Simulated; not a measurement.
System: GaN, charge 0, triplet. GaN (SMILES [N]=[Ga], triplet).
B3LYP-D3(BJ)/def2-TZVP minimum from the program:
```
Ga
N 1 1.8643
```
Charge 0, spin multiplicity 3.

Wanted: atomisation energy (electronic, to ground-state atoms), in kcal/mol. UHF or UKS for unpaired electrons; spin-orbit terms are left out. Correlated methods leave the cores frozen (noble-gas shells, and filled d and f shells in the p block). No relativity. CBS(X,Y): correlation extrapolated as X^-3, Hartree-Fock from the larger set (Q,5: extrapolated as (X+1)exp(-9√X)). A bracket is a step between two methods taken in the basis named. Double hybrids freeze cores in their MP2 part. Where a partner has so few electrons that a lower coupled-cluster level is exact, that level stands in. The UHF reference of GaN ([N]=[Ga], triplet) is spin-contaminated (<S^2> up to 0.11 over the pure value in the sets run). The determinant of GaN ([N]=[Ga], triplet) is a saddle point of the SCF energy; a lower one exists. The coupled-cluster values are built on this determinant too, so they may belong to a triplet state above the lowest one, and the differences from them carry that doubt.

CCSD(T)/CBS(cc-pVQZ,cc-pV5Z) + [CCSDT(Q) - CCSD(T)]/cc-pVQZ + [CCSDTQ - CCSDT(Q)]/cc-pVDZ gives 48.0 kcal/mol.

Problem. What does PBE/def2-TZVPD give here, and how do the other levels compare?

Solution. PBE gives 61.0 kcal/mol, 13.0 kcal/mol above it. Differences of the others: B3LYP/def2-TZVPD 4.5; PBE0/def2-TZVPD 2.3; wB97M-V/def2-TZVPD 1.9; B2PLYP/def2-TZVPD -0.5; CCSD(T)/CBS(cc-pVQZ,cc-pV5Z) -1.4 kcal/mol.
